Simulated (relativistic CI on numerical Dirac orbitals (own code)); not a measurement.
# Db31+: sensitivity of the levels to the model

Base calculation: Dirac-Coulomb-Breit CI, separate exchange-only KLI orbitals for each configuration, model QED (radiative potential, 1s self-energy scaled to tabulated hydrogen-like ionisation energies), unscaled Slater integrals.

Configurations in the expansion (outside the closed core [Kr] 4d10 4f14): 5s²5p⁶5d⁶, 5s²5p⁶5d⁵5f, 5s²5p⁵5d⁷, 5s²5p⁴5d⁸, 5s²5p⁶5d⁵6s, 5s²5p⁶5d⁵5g, 5s5p⁶5d⁷, 5s²5p⁶5d⁵6p, 5s²5p⁶5d⁴5f6s, 5s²5p⁶5d⁴6s², 5p⁶5d⁸, 5s²5p⁶5d⁵6d, 5s²5p⁶5d⁵7s, 5s5p⁶5d⁶6s, 5s5p⁶5d⁵6s², 5p⁶5d⁷6s. Levels of other configurations are missing.

Variants: (1) one mean potential for all configurations; (2) only the first 3 configurations. Shifts of the energy above 5s²5p⁶5d⁶ ³F4, in cm⁻¹, for the lowest level and the first level of each name with at least 55 % of one term (blank where a level changes its place among those of its configuration and J or its character, or is not in the variant):

| Level | Base | Δ(1) | Δ(2) |
| --- | --- | --- | --- |
| 5s²5p⁶5d⁶ ³F4 | 0 | 0 | 0 |
| 5s²5p⁶5d⁶ ³P0 | 58023 | +1 | +5618 |
| 5s²5p⁶5d⁶ ⁵D3 | 185332 | -40 | -1297 |
| 5s²5p⁶5d⁶ ³G5 | 211542 | -46 | -1839 |
| 5s²5p⁶5d⁶ ³H6 | 214621 | -50 | -3185 |
| 5s²5p⁶5d⁶ ³P1 | 257277 | -45 | +4457 |
| 5s²5p⁶5d⁶ ³F3 | 263940 | -47 | +3942 |
| 5s²5p⁶5d⁶ ⁵D2 | 384872 | -79 | -1253 |
| 5s²5p⁶5d⁶ ⁵D0 | 390537 | -79 | -382 |
| 5s²5p⁶5d⁶ ³H5 | 414961 | -89 | -2558 |
| 5s²5p⁶5d⁶ ¹I6 | 426288 | -93 | -3524 |
| 5s²5p⁶5d⁶ ¹D2 | 515287 | -89 | +7374 |
| 5s²5p⁶5d⁶ ¹S0 | 555062 | -88 | +10649 |
| 5s²5p⁵5d⁷ ⁵G°6 | 1325271 | -1454 | -7659 |

At this charge energies of transitions that change n are usually good to better than 1 %, and those within a shell (Δn = 0) to a few per cent. Terms inside the open d or f shell come out 10 to 20 % too wide with unscaled integrals.

Ionisation energy from the two ground configurations alone: base 985.291 eV. The NIST ASD value (theoretical) is 985 eV.

LS names give the leading component of a level, which can be under half, so a name can repeat, a term be missing and a line seem to break the LS rules.

Time and hardware: 3 timed runs behind this took 0.74 to 3.7 s of wall time each, on one thread (processor not recorded).
